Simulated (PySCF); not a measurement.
# SMILES C[Se][Cu]<-[AsH3], CH6AsCuSe

Geometry:
```tsv
atom	x (Å)	y (Å)	z (Å)
Cu1	0.291	-0.802	0.136
As2	0.318	-0.823	2.469
H3	1.054	0.162	3.298
H4	0.828	-1.980	3.242
H5	-0.910	-0.709	3.292
Se6	0.267	-0.820	-2.153
C7	-0.378	1.004	-2.516
H8	-1.372	1.123	-2.092
H9	-0.413	1.125	-3.595
H10	0.315	1.719	-2.080
```

Method used: GIAO PBE0/def2-SVP (def2-TZVP on Cu) magnetisability, rotational g tensor and spin-rotation constants, non-relativistic, gas phase (PySCF 2.14.0). Geometry: GFN2-xTB.

The calculation is non-relativistic, which matters for the atoms heavier than Zn.

Q: Give the nuclear spin-rotation constants along the inertial axes (H = +C I·J) beside the isotropic shieldings.

A: Rotational constants 8.9536, 0.5214, 0.4965 GHz. A star marks the isotopologue with that one atom substituted, in its own axes.
```csv
atom,isotope,Caa (kHz),Cbb (kHz),Ccc (kHz),mean (kHz),σ (ppm)
Cu1,63Cu,2.651,1.311,1.181,1.714,1331.8
As2,75As,8.483,0.499,0.476,3.152,1961.9
H3,1H,-0.660,-0.038,-0.024,-0.241,28.5
H4,1H,-0.574,-0.012,-0.054,-0.213,28.6
H5,1H,-0.671,-0.045,-0.016,-0.244,28.5
H8,1H,-0.709,-0.049,-0.004,-0.254,29.8
H9,1H,0.224,-0.060,-0.053,0.037,30.6
H10,1H,-0.686,-0.048,-0.005,-0.246,29.7
Se6,77Se*,9.713,0.534,0.679,3.642,2015.8
C7,13C*,0.900,0.056,0.054,0.337,191.0
```
For the geometry as given, no vibrational averaging.

Run time: the PySCF run behind this (10 atoms in its input) took 33 s (wall time) on one thread of Intel Xeon Platinum 8488C, with a peak memory of 1.2 GiB. The host was shared with other jobs.
